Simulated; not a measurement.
Consider the formal hydrolysis of a C–C bond: `C#CC(=C)[SiH3]` + H₂O → `C#CO` + `C=C[SiH3]`.

Isolated molecules relaxed with PBE0-D4/def2-TZVP; ΔE leaves out vibrations. CCSD(T)/CBS adds triple-zeta CCSD(T) − MP2 to the extrapolated MP2 energy (def2 sets, frozen cores). This one scheme is used for every species. DFT in def2-TZVPP. One conformer a species, not always the lowest.

Problem. Is it downhill or uphill in electronic energy at CCSD(T)/CBS, and by how much? (Best estimate.)

Solution. Computed: Uphill: ΔE = +101.2 kJ/mol.

Problem. What do these levels give: ωB97M-V, MP2/def2-TZVPP, CCSD/def2-TZVPP, MP2/def2-QZVPP, HF/CBS(def2), CCSD/CBS(def2)? (Best estimate.)

Solution. Computed: ωB97M-V 85.8, MP2/def2-TZVPP 107.4, CCSD/def2-TZVPP 92.7, MP2/def2-QZVPP 110.5, HF/CBS(def2) 78.5, CCSD/CBS(def2) 97.6 kJ/mol.

Largest T1 diagnostic among the species: 0.013.

The D4 term adds +7.8 kJ/mol with B3LYP and +4.5 kJ/mol with PBE0; it sums over pairs of atoms, weighted by their polarisabilities, and B3LYP, whose exchange is more repulsive, gets the larger term. In def2-TZVPP, CCSD(T) changes the Hartree–Fock value by +18.6 kJ/mol (the triples alone add +3.6 kJ/mol) and MP2 changes it by +29.8 kJ/mol.

B3LYP here is the variant with VWN-RPA as its local correlation; programs differ in this.

Wall-clock times of runs on species here (3 to 11 atoms): PBE0-D4/def2-TZVPP single point (4 runs), 0.2 to 1.9 s each; CCSD(T)/def2-QZVPP single point (2 runs), 1.4 to 33 s each. They ran on 2 to 4 threads of Arm Neoverse V2 or Intel Xeon 6975P-C (where recorded). Some hosts were shared with other jobs. The program was a development build.
